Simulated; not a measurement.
Reactions of ClGeH3 (`[Cl][GeH3]`).

Calculated with an electronic-structure code (gas phase, PBE0-D4/def2-TZVP geometries, no zero-point term in ΔE). CBS: MP2 limit from def2 TZ/QZ plus the TZ coupled-cluster correction, frozen cores. This one scheme is used for every species, atoms too. DFT in def2-TZVPP. Open shells (•) are unrestricted, without spin–orbit coupling. Spin–orbit coupling would lower the free atoms: a little for Cl. Bonds to Ge, Se are less sure, by a few kJ/mol each and by 10 to 20 or more in all where they break to atoms, as the def2 sets lack core-valence functions. Scalar relativity is left out up to krypton. One conformer a species, not always the lowest.

```
                                                               reaction  PBE0-D4 (eV)  PBE-D4 (eV)  r2SCAN-D4 (eV)  CCSD/CBS(def2) (eV)
    `[Cl][GeH3]` + `FC(F)(F)C(Cl)Cl` → `[F][GeH2][Cl]` + `FC(F)C(Cl)Cl`         -0.92        -0.94           -0.94                -1.04
                `[Cl][GeH3]` + `C=COB(O)O` → `OB(O)[O][GeH3]` + `C=CCl`          0.41         0.38            0.38                 0.32
`[Cl][GeH3]` + `C=C([SeH])[SiH2]F` → `C=[C]([GeH3])[SeH]` + `F[SiH2]Cl`         -0.10        -0.10           -0.12                -0.17
                                         `[Cl][GeH3]` + H₂ → GeH₄ + HCl          0.50         0.51            0.54                 0.48
                             `[Cl][GeH3]` + `NCS` → `NC[S][GeH3]` + HCl          0.14         0.12            0.15                 0.17
                 `[Cl][GeH3]` + `CN[SiH3]` → `C[N]([SiH3])[GeH3]` + HCl          0.70         0.68            0.70                 0.63
                                          `[Cl][GeH3]` → HCl + `[GeH2]`          2.56         2.43            2.64                 2.43
               `[Cl][GeH3]` + `O[SiH](F)S` → `O[SiH](F)[S][GeH3]` + HCl          0.19         0.18            0.22                 0.21
                                         `[Cl][GeH3]` → Cl• + `[GeH3]`•          4.28         4.32            4.25                 4.27
```

Give the CCSD(T)/CBS values in the same order. (An estimate is asked.)

Computed: -1.03, 0.30, -0.18, 0.50, 0.13, 0.60, 2.46, 0.18, 4.37 eV.

Largest T1 diagnostic: 0.012, for `C=COB(O)O`.

Wall-clock times of runs on species here (2 to 13 atoms): PBE-D4/def2-TZVPP single point (21 runs), 0.1 to 18 s each; PBE0-D4/def2-TZVPP single point (21 runs), 0.05 to 20 s each; r2SCAN-D4/def2-TZVPP single point (21 runs), 0.2 to 14 s each; PBE0-D4/def2-TZVP relaxation (21 runs), 0.15 s to 3 min each; CCSD(T)/def2-TZVPP single point (21 runs), 0.1 s to 8.2 min each; PBE0-D4/def2-TZVP vibrational analysis (19 runs), 0.15 s to 9.5 min each. They ran on 2 to 4 threads of various AMD EPYC, Arm Neoverse and Intel Xeon processors (where recorded). Some hosts were shared with other jobs. The program was a development build.
